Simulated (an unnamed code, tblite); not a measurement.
Series [CuX4]-: vertical IE (eV) at several levels, gas phase, relaxed structures; the unnamed code, xTB through tblite. Raw xTB energies of ions are shifted by several eV. Singlets are spin-restricted. Names give formal oxidation states. A dash marks a value that wasn't run or was left out as unsound. The structures are stationary points that may keep the symmetry of their start. Remarks come from the PBE and PBE0 runs and from stability tests at other levels; not every state was tested. HOMO above LUMO (over both spins in singlets and doublets, within one spin in higher multiplets; at PBE or PBE0), or a gap under 0.15 eV within one spin, warns that the state may not be the lowest or that an electron is smeared out.

| species | state | geometry | GFN1-xTB | PBE-D4/def2-TZVPD | r2SCAN-D4/def2-TZVPD | PBE0-D4/def2-TZVPD | remarks |
| --- | --- | --- | --- | --- | --- | --- | --- |
| [CuCl4]- (CuCl4⁻) | singlet to doublet | r2SCAN-D4/def2-SVPD | 10.51 | 4.83 | 5.07 | 5.43 | restricted, untested |
| [CuF4]- (CuF4⁻) | singlet to doublet | r2SCAN-D4/def2-SVPD | 9.15 | 6.13 | 6.48 | 7.11 | gap within one spin near zero at PBE or PBE0 (neutral doublet) |
| [Cu(OH)4]- (CuO4H4⁻) | singlet to doublet | PBE0-D4/def2-SVPD | 8.15 | – | 4.19 | 4.83 | gap within one spin near zero at PBE or PBE0 (neutral doublet), HOMO above LUMO (neutral doublet) |
| [Cu(CN)4]- (CuC4N4⁻) | singlet to doublet | r2SCAN-D4/def2-SVPD | 10.41 | 6.86 | 7.10 | 7.51 | gap within one spin near zero at PBE or PBE0 (neutral doublet) |
| [CuMe4]- (C4H12Cu⁻) | singlet to doublet | PBE-D4/def2-SVPD | 8.25 | 3.08 | 3.08 | 3.16 | gap within one spin near zero at PBE or PBE0 (neutral doublet) |

Over the 4 species that have every level, the mean is 9.58 at GFN1-xTB, 5.22 at PBE-D4/def2-TZVPD, 5.43 at r2SCAN-D4/def2-TZVPD, 5.80 at PBE0-D4/def2-TZVPD.

Run times: PBE-D4/def2-SVPD relaxation in the unnamed code (17 atoms), 15 s on 4 threads. Each time covers all that its run computed. The hosts were shared, so the times are rough. The unnamed code was a development build.
